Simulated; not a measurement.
Reaction (redistribution): `OP[SiH3]` + `C=N[SiH](N)O` → `C=N[SiH](N)[SiH3]` + `OPO`

Gas-phase electronic energies from the program, PBE0-D4/def2-TZVP geometries. CCSD(T)/CBS is the MP2 limit (def2-TZVPP, def2-QZVPP) plus CCSD(T) − MP2 in def2-TZVPP, frozen cores. DFT in def2-TZVPP. B3LYP here is the variant with VWN-RPA as its local correlation; programs differ in this. Each species was taken in one conformer, which may not be the lowest.

`OP[SiH3]`:

```xyz
8

O     1.122   -1.188    0.942
P    -0.075   -1.194   -0.217
Si   -0.604    1.004   -0.192
H     1.070   -2.001    1.451
H     0.729   -1.056   -1.388
H    -1.416    1.256   -1.413
H     0.596    1.882   -0.195
H    -1.423    1.296    1.012
```

`C=N[SiH](N)O`:

Cartesian coordinates in Å:
```
C -0.905 0.676 -1.787
N -0.246 -0.263 -1.271
Si 0.629 -0.166 0.224
N 0.120 -1.294 1.401
O 0.423 1.362 0.804
H -0.998 1.678 -1.342
H -1.432 0.524 -2.737
H 2.044 -0.486 -0.080
H 0.517 -2.220 1.387
H -0.846 -1.325 1.690
H 0.695 1.513 1.711
```

`C=N[SiH](N)[SiH3]`:

Z-matrix (Å, degrees):
```
Si
N 1 1.752
Si 1 2.341 2 105.7
N 1 1.712 2 113.7 3 119.5
H 1 1.496 2 109.4 3 -121.4
C 2 1.258 1 123.7 3 113.0
H 3 1.488 1 110.7 2 -47.7
H 3 1.490 1 110.2 2 72.3
H 3 1.488 1 110.6 2 -168.0
H 4 1.008 1 120.0 2 77.5
H 4 1.007 1 120.3 2 -67.3
H 6 1.097 2 120.6 1 -178.5
H 6 1.103 2 124.1 1 1.6
```

`OPO`:

```xyz
6

O     0.952   -0.816   -0.101
P    -0.468   -0.160   -0.616
O    -0.507    1.307    0.096
H     1.631   -0.725   -0.774
H    -1.229   -0.893    0.344
H    -0.378    1.286    1.051
```

(1) Is it downhill or uphill in electronic energy at CCSD(T)/CBS, and by how much? (Estimate.)

(2) What do these levels give: PBE-D4, PBE0-D4, B3LYP-D4, B2PLYP, MP2/def2-TZVPP, HF/def2-QZVPP? (An estimate is asked.)

Largest T1 diagnostic among the species: 0.013.

## Answers

(1) The program gave: Uphill: ΔE = +88.3 kJ/mol.

(2) The program gave: PBE-D4 75.1, PBE0-D4 80.7, B3LYP-D4 84.0, B2PLYP 86.9, MP2/def2-TZVPP 90.0, HF/def2-QZVPP 94.4 kJ/mol.

From PBE to PBE0 (25 % exact exchange), in def2-TZVPP and without D4, ΔE moves by +5.9 kJ/mol. In def2-TZVPP, CCSD(T) changes the Hartree–Fock value by −7.3 kJ/mol (the triples alone add −1.7 kJ/mol) and MP2 changes it by −4.1 kJ/mol.

Wall times of runs on species here (6 to 13 atoms): PBE-D4/def2-TZVPP single point (4 runs), 1.1 to 3.2 s each on 2 to 4 threads; PBE0-D4/def2-TZVPP single point (4 runs), 1.1 to 4.2 s each on 2 to 4 threads; B3LYP-D4/def2-TZVPP single point (4 runs), 1.5 to 6.5 s each on 2 to 4 threads; PBE0-D4/def2-TZVP relaxation (4 runs), 9 to 46 s each on 2 to 4 threads; PBE0-D4/def2-TZVP vibrational analysis (2 runs), 31 to 71 s each on 2 threads; CCSD(T)/def2-TZVPP single point (4 runs), 11 s to 4.3 min each on 2 to 4 threads. They ran on various AMD EPYC, Arm Neoverse and Intel Xeon processors. The hosts were shared with other jobs. The program was a development build.
